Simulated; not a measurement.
Initial-state core-level shifts of the uranium ion U3+ when its valence configuration changes from [Rn] 5f3. Calculated with a radial shooting solver on a logarithmic mesh with Libxc functionals: scalar-relativistic Kohn-Sham, BLYP, spin-polarised, spherical densities, point nucleus; open shells are filled with parallel spins first (spin-orbit coupling, left out, can overturn this in heavy ions). Shifts are changes of the shell-averaged eigenvalues in eV (positive: less bound).

valence           1s       2s       4s       6p
5f1 7p2      -16.677  -17.389  -17.904  -10.584
5f1 6d2      -10.023  -10.555  -11.188   -4.927
5f2.5 7p0.5   -3.938   -4.094   -4.216   -2.627
5f2 7s1       -6.758   -7.090   -7.338   -4.111
6d1 7p2      -22.353  -23.393  -24.257  -13.144
6d1.5 7p1.5  -20.629  -21.617  -22.514  -11.735
5f2 6d1       -4.851   -5.101   -5.405   -2.461
7s1 7p2      -24.561  -25.717  -26.500  -14.822

Run times: 9 timed runs behind this took 0.38 to 0.44 s of wall time each (median 0.41 s), on one thread (processor not recorded).
